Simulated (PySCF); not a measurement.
## Electronic absorption of [Pd(CO)Cl3]-

Compound: [Pd(CO)Cl3]-, CCl₃OPd (charge -1 and singlet state).
SMILES: `[O+]#[C-]->[Pd-]([Cl])([Cl])[Cl]`

Method used: PySCF 2.14.0, density-fitted response routines, TDDFT CAM-B3LYP/def2-SVPD, vertical, gas phase, core orbitals frozen in the response, def2 core potentials past Kr. Geometry: PBE0-D3(BJ)/def2-SVP; no solvent, vibrations or thermal averaging. Spin–orbit coupling is left out.

**Question.** What does the calculation give for the low-lying excited states?

**Answer.** 

```json
{"state": "S1", "λ (nm)": "432.2", "E (eV)": "2.87", "f": "0.0000", "symmetry": "–", "main configurations (H = HOMO, L = LUMO)": "H-2→L (89%), H-10→L (9%)"}
{"state": "S2", "λ (nm)": "398.3", "E (eV)": "3.11", "f": "0.015", "symmetry": "B1 or B2", "main configurations (H = HOMO, L = LUMO)": "H-3→L (62%), H→L (27%)"}
{"state": "S3", "λ (nm)": "374.9", "E (eV)": "3.31", "f": "0.0002", "symmetry": "–", "main configurations (H = HOMO, L = LUMO)": "H-1→L (85%)"}
{"state": "S4", "λ (nm)": "374.3", "E (eV)": "3.31", "f": "0.0007", "symmetry": "–", "main configurations (H = HOMO, L = LUMO)": "H-5→L (84%)"}
{"state": "S5", "λ (nm)": "350.7", "E (eV)": "3.53", "f": "0.0069", "symmetry": "B1 or B2", "main configurations (H = HOMO, L = LUMO)": "H→L (68%), H-3→L (29%)"}
{"state": "S6", "λ (nm)": "302.8", "E (eV)": "4.09", "f": "0.0076", "symmetry": "A1", "main configurations (H = HOMO, L = LUMO)": "H-4→L (93%)"}
{"state": "S7", "λ (nm)": "274.9", "E (eV)": "4.51", "f": "0.0032", "symmetry": "B1 or B2", "main configurations (H = HOMO, L = LUMO)": "H-6→L (90%)"}
{"state": "S8", "λ (nm)": "270.4", "E (eV)": "4.59", "f": "0.0009", "symmetry": "–", "main configurations (H = HOMO, L = LUMO)": "H-2→L+1 (90%)"}
{"state": "S9", "λ (nm)": "254.2", "E (eV)": "4.88", "f": "0.0000", "symmetry": "–", "main configurations (H = HOMO, L = LUMO)": "H-3→L+1 (75%), H→L+1 (18%)"}
{"state": "S10", "λ (nm)": "248.8", "E (eV)": "4.98", "f": "0.0089", "symmetry": "B1 or B2", "main configurations (H = HOMO, L = LUMO)": "H-5→L+1 (57%), H-9→L (31%)"}
```

Triplets (Tamm–Dancoff): T1 2.26 eV, H-2→L (83%), H-10→L (14%); T2 2.56 eV, H-5→L (87%); T3 2.65 eV, H-3→L (60%), H→L (29%), H-11→L (8%); T4 2.91 eV, H-1→L (81%), H-9→L (16%).

The lowest singlet lies at 2.87 eV (432 nm, visible) and is dark (f under 0.0005); its leading configuration is HOMO-2→LUMO (89%). The most intense listed level is S2 at 3.11 eV (398 nm, f = 0.015), 0.24 eV above S1. S3/S4 lie within about 0.01 eV of each other. For S1 the Löwdin share of palladium is 28% in HOMO-2 and 50% in LUMO; for S2 the Löwdin share of palladium is 20% in HOMO-3 and 50% in LUMO. Weighted by f, the mean energy of these states is 3.88 eV. Of the 10 states listed, 1 reaches f = 0.01 and 3 stay under 0.0005. 2 computed singlets (S1 to S2) lie in the visible range (380 to 750 nm), the largest f among them at 398 nm, f = 0.015; light of that wavelength is violet, and its complementary colour is yellow-green; a Tamm–Dancoff triplet lies at 548 nm, without intensity as long as spin–orbit coupling is left out. No detachment energy is given for this anion; states above it aren't bound, and a finite basis only mimics them. Symmetry labels in C2v follow from the direction of the transition dipole and are given only for states with f of 0.002 or more; B1 and B2 swap with the choice of axes. Singlets were solved by full linear response, triplets in the Tamm–Dancoff approximation.

Time and hardware: the TDDFT CAM-B3LYP/def2-SVPD run behind this (6 atoms in its input) needed 24 s of wall time on one thread (processor not recorded).
